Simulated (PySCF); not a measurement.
Compound: C2H4O3S2.
Bonds: C1–C2, C2–S3 (double), C2–S4, S4–O5 (double), S4–O6 (double), S4–O7. Hydrogens: H8, H9, H10 on C1; H11 on O7.

Computed with PySCF at CAM-B3LYP/def2-SVPD, non-relativistic, on one gas-phase PBE0-D3(BJ)/def2-SVP geometry that isn't relaxed in the solvent. The solvent is an IEF-PCM continuum (cavity from Bondi-type radii × 1.2). Specific hydrogen bonds and non-electrostatic terms are outside this model.

Gas phase at CAM-B3LYP/def2-SVPD: HOMO -8.82 eV, LUMO -2.30 eV, dipole 3.53 D.

Task: What does the continuum do to the energy, the frontier levels and the dipole at CAM-B3LYP/def2-SVPD in methanol and acetonitrile?

Result: 
| solvent | ε | E(solvent) − E(gas) (kcal/mol) | polarisation term (kcal/mol) | distortion of the solute (kcal/mol) | HOMO (eV) | LUMO (eV) | dipole (D) |
| --- | --- | --- | --- | --- | --- | --- | --- |
| methanol | 32.61 | -10.11 | -11.75 | 1.64 | -8.69 | -2.05 | 4.57 |
| acetonitrile | 35.69 | -10.15 | -11.82 | 1.67 | -8.69 | -2.05 | 4.58 |

The polarisation term is half the interaction of the solute with the surface charges that it induces; the rest is the cost of distorting the solute's density. The sum is the electrostatic part of solvation alone. From methanol to acetonitrile the lowering changes by a factor 1.00, Onsager's factor (ε − 1)/(2ε + 1) by 1.00 and ε itself by 1.1.

Task: Which radius a makes the point-dipole formula ΔE = −[(ε − 1)/(2ε + 1)]·μ²/a³ give the value in acetonitrile, with the gas-phase dipole?

Result: μ = 1.390 au and |ΔE| = 0.01618 Eh give a = 2.04 Å; the farthest nucleus lies 2.55 Å from the centroid of the nuclei, so such a sphere wouldn't even hold the nuclei. The formula assumes a rigid point dipole at the centre of a sphere.

Task: How does the static polarisability (CAM-B3LYP/def2-SVPD, frozen core, with the continuum's full static response) change?

Result: 
| medium | isotropic (au) | principal values (au) | ⟨r²⟩ of the electrons (bohr²) |
| --- | --- | --- | --- |
| gas | 76.0 | 60.0, 75.2, 92.7 | 972.4 |
| methanol | 105.0 | 82.0, 100.3, 132.6 | 972.8 |
| acetonitrile | 105.2 | 82.2, 100.5, 132.9 | 972.8 |

The isotropic value in acetonitrile is 1.38 times the gas-phase one; no cavity-field correction is applied. ⟨r²⟩ is taken about the centre of nuclear charge.

The values belong to the conformer `[CH3:1][C:2](=[S:3])[S:4](=[O:5])(=[O:6])[OH:7]`: C1–C2–S4–O5 36°, H–O7–S4–C2 -97°.

Time and hardware: 3 timed runs behind this (TDDFT CAM-B3LYP/def2-SVPD; inputs of 11 atoms) needed 29 to 39 s of wall time each, on one thread of Arm Neoverse V1. The hosts were shared with other jobs.
